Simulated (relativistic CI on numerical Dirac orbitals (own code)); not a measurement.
# Mt89+: q coefficients and field-shift factors

Method of calculation: Dirac-Coulomb-Breit CI, orbitals from a KLI potential per configuration, derivatives by finite differences, unscaled Slater integrals, QED left out (own radial code, finite nucleus).

Configuration list (outside the closed core [Ne]): 3s2 3p6 3d2, 3s2 3p5 3d3, 3s 3p6 3d3, 3s2 3p6 3d 4s, 3s2 3p6 3d 4p, 3s2 3p6 4s2. Double excitations out of closed p, d and f shells are left out; levels of such configurations are missing from the list, as are those of other unlisted configurations, and high levels can miss mixing partners.

With x = (α/α₀)² − 1 an excitation energy changes as ω = ω₀ + qx; K = 2q/ω₀ is the relative enhancement. Terms are leading LS components, so labels can repeat. The field-shift factor is F = δν/δ⟨r²⟩ for the transition from the lowest level.

Lowest level 3s2 3p6 3d2 3F_2.

| Level | ω₀ (cm⁻¹) | q (cm⁻¹) | K | F (GHz/fm²) |
| --- | --- | --- | --- | --- |
| 3s2 3p6 3d2 3P_0 | 348630 | 54230 | 0.311 | 22.2 |
| 3s2 3p6 3d2 3F_3 | 3625638 | 3.854e+06 | 2.13 | 828 |
| 3s2 3p6 3d2 3P_2 | 3765337 | 3.861e+06 | 2.05 | 826 |
| 3s2 3p5 3d3 3D°_2 | 3768334 | 496800 | 0.264 | 648 |
| 3s2 3p6 3d2 1G_4 | 3801544 | 3.836e+06 | 2.02 | 832 |
| 3s2 3p6 3d2 3P_1 | 3851275 | 3.895e+06 | 2.02 | 831 |
| 3s2 3p5 3d3 3P°_1 | 3874339 | 526100 | 0.272 | 657 |
| 3s2 3p5 3d3 3F°_3 | 3891193 | 481500 | 0.247 | 652 |
| 3s2 3p5 3d3 3P°_0 | 3902167 | 526000 | 0.27 | 657 |
| 3s2 3p5 3d3 5F°_3 | 7257939 | 4.327e+06 | 1.19 | 1470 |
| 3s2 3p5 3d3 5G°_4 | 7324893 | 4.308e+06 | 1.18 | 1470 |
| 3s2 3p6 3d2 3F_4 | 7353939 | 7.711e+06 | 2.1 | 1660 |
| 3s2 3p5 3d3 3P°_2 | 7355916 | 4.331e+06 | 1.18 | 1470 |
| 3s2 3p5 3d3 3H°_6 | 7391350 | 4.237e+06 | 1.15 | 1460 |
| 3s2 3p5 3d3 3G°_5 | 7414241 | 4.269e+06 | 1.15 | 1470 |
| 3s2 3p5 3d3 5D°_2 | 7416422 | 4.344e+06 | 1.17 | 1480 |
| 3s2 3p5 3d3 5D°_1 | 7424898 | 4.345e+06 | 1.17 | 1470 |
| 3s2 3p5 3d3 3H°_4 | 7446643 | 4.292e+06 | 1.15 | 1470 |
| 3s2 3p5 3d3 3G°_3 | 7447110 | 4.312e+06 | 1.16 | 1470 |
| 3s2 3p5 3d3 5D°_0 | 7455863 | 4.341e+06 | 1.16 | 1470 |
| 3s2 3p6 3d2 1D_2 | 7486447 | 7.739e+06 | 2.07 | 1660 |
| 3s2 3p5 3d3 3G°_4 | 7527073 | 4.296e+06 | 1.14 | 1480 |
| 3s2 3p5 3d3 3D°_2 | 7566118 | 4.33e+06 | 1.14 | 1480 |

At this charge energies of transitions that change n are usually good to better than 1 %, and those within a shell (Δn = 0) to a few per cent.
